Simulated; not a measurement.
The numbers below are computed, except where a source is named.
Task: Species: Rn. Configuration: [Rn]. Level of theory: non-relativistic Kohn-Sham, exchange-only LDA, spin-polarised, spherical densities, point nucleus; relativity is left out, which matters for an element this heavy (a radial shooting solver on a logarithmic mesh with Libxc functionals). Some entries of the table are withheld. Estimate them.

orbital,occ.,eigenvalue (eV),r(max) (bohr),<r^2> (bohr^2)
1s,2,-87202.88,0.01168,0.0004138
2s,2,-14870.76,0.06335,0.006390
2p,6,-14352.47,0.04905,0.004700
3s,2,-3627.110,0.1721,0.03898
3p,6,-3376.846,0.1614,0.03568
3d,10,-2908.017,0.1262,0.02720
4s,2,-847.9827,0.3791,(1)
4p,6,-735.8234,0.3766,0.1829
4d,10,-527.4172,0.3657,(2)
4f,14,-241.8033,0.3163,0.1883
5s,2,-158.6991,0.8036,0.8262
5p,6,-118.4183,0.8369,0.9290
5d,10,(3),0.9314,1.293
6s,2,-15.8034,1.852,(4)
6p,6,-6.8059,2.128,7.501

Result: 
(1) 4s <r^2> (bohr^2): 0.1806
(2) 4d <r^2> (bohr^2): 0.1859
(3) 5d eigenvalue (eV): -50.5178
(4) 6s <r^2> (bohr^2): 5.008

Cost: the run behind this needed 0.19 s on one thread (processor not recorded).
